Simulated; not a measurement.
Values are calculated unless marked as measured or tabulated.
All-electron atom: the rutherfordium ion Rf2+ in [Rn] 5f14 6d1 7s1 (not the ground configuration). Level of theory: Dirac Kohn-Sham, BLYP, spin-unpolarised, spherical densities, finite nucleus; open shells fill j = l - 1/2 first; Fermi nuclear charge, rms radius 5.95 fm (estimated from 0.836 A^(1/3) + 0.57 fm) (a radial shooting solver on a logarithmic mesh with Libxc functionals).

X-ray form factor f0, the Fourier transform of the density (f0(0) = 102):

sin(theta)/lambda (1/angstrom),f0 (electrons)
0.05,100.943
0.1,98.060
0.15,93.989
0.2,89.333
0.25,84.498
0.3,79.722
0.4,70.879
0.5,63.355
0.6,57.147
0.8,47.753
1,41.010
1.25,34.718
1.5,29.715
2,21.917

Timing: the run behind this took 0.2 s of wall time on one thread (processor not recorded).
